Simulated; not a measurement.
Basis sets compared for Cu(NH3)(vinyl) (C₂H₆CuN). Charge 0, multiplicity 1. Geometry PBE-D4/def2-SVP. The program on 4 threads of Arm Neoverse V1 on a shared host; times are rough, and most runs start from earlier orbitals.

```xyz
10

Cu   -0.4357    0.2019    0.1634
N    -1.8592   -0.0590    1.5057
H    -2.5690    0.6885    1.4694
H    -1.4906   -0.0689    2.4689
H    -2.3621   -0.9497    1.3735
C     0.9080    0.4615   -1.1121
C     2.0044   -0.3095   -1.3004
H     0.8256    1.3316   -1.8006
H     2.2162   -1.2055   -0.6880
H     2.7623   -0.0909   -2.0799
```

The 6-31G sets use Cartesian d functions.

Binding counts from free atoms (Cu doublet, N quartet, H doublet, C triplet) in the same basis, without a counterpoise term.

| level | functions | energy (Eh) | HOMO (eV) | LUMO (eV) | binding per atom (eV) | wall time |
| --- | --- | --- | --- | --- | --- | --- |
| HF/STO-3G | 39 | -1752.1870 | -1.98 | 4.44 | – | 0.35 s |
| HF/6-31G | 68 | -1772.2265 | -7.55 | 2.64 | 2.53 | 0.35 s |
| PBE-D4/def2-SVP | 103 | -1774.3267 | -4.19 | -0.99 | 3.79 | 1.1 s |
| PBE-D4/def2-TZVP (with forces) | 174 | -1774.7349 | -4.54 | -1.31 | 3.72 | 2.1 s |
| r2SCAN-D4/def2-TZVP | 174 | -1775.0527 | -4.58 | -0.72 | 3.64 | 3.5 s |
| PBE0-D4/def2-SVP | 103 | -1774.3415 | -5.28 | -0.20 | 3.67 | 1.3 s |
| PBE0-D4/def2-TZVP | 174 | -1774.7355 | -5.59 | -0.54 | 3.62 | 2.3 s |

(1) Estimate the rows for PBE-D4/def2-TZVPD, r2SCAN-D4/def2-TZVPD, PBE0-D4/def2-TZVPD.

Answers

(1) 
```tsv
level	functions	energy (Eh)	HOMO (eV)	LUMO (eV)	binding per atom (eV)	wall time
PBE-D4/def2-TZVPD	213	-1774.7370	-4.59	-1.58	3.73	2.3 s
r2SCAN-D4/def2-TZVPD	213	-1775.0541	-4.62	-0.98	3.64	4.8 s
PBE0-D4/def2-TZVPD	213	-1774.7371	-5.63	-0.89	3.62	3 s
```
